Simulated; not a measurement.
The input (input.yaml):

```yaml
crystal:
  periodic: [false, false, false]
  atoms:
    - { symbol: Al, position_ang: [-0.3402, 0.531, -0.2774] }
    - { symbol: S, position_ang: [0.5869, -0.8754, 1.7542] }
    - { symbol: "N", position_ang: [0.1595, -0.8923, -1.1592] }
    - { symbol: H, position_ang: [0.2877, -1.413, 0.0647] }
    - { symbol: O, position_ang: [-0.9751, 2.0183, -0.0281] }
    - { symbol: H, position_ang: [1.8327, -0.7522, 1.3104] }
    - { symbol: H, position_ang: [-0.2089, -1.4692, -1.8961] }
    - { symbol: H, position_ang: [-1.3426, 2.8528, 0.2315] }
basis:
  gaussian: { orbitals: def2-SVP }
hamiltonian:
  xc: revpbe
  dispersion: d4
relax:
  f_tol: 0.15
  max_steps: 25
  restrain:
    - { distance: [3, 1], at: 1.36, k: 30.0 }
    - { distance: [0, 1], at: 3.56, k: 30.0 }
    - { distance: [3, 2], at: 2.32, k: 30.0 }
output:
  orbitals: {}
```

Launched with:

```bash
$ dft run input.yaml --threads 2 --pin off --max-ram 3072MiB --backend cpu --events-out ev --progress --plain --runs-dir out
```

Hardware: 2 threads of Intel(R) Xeon(R) Platinum 8488C (Sapphire Rapids), on a shared host.

**Question.** Roughly how long does this run take, and how much memory?

**Answer.** 13 s, with a peak of 0.17 GiB, for 9 ionic steps.
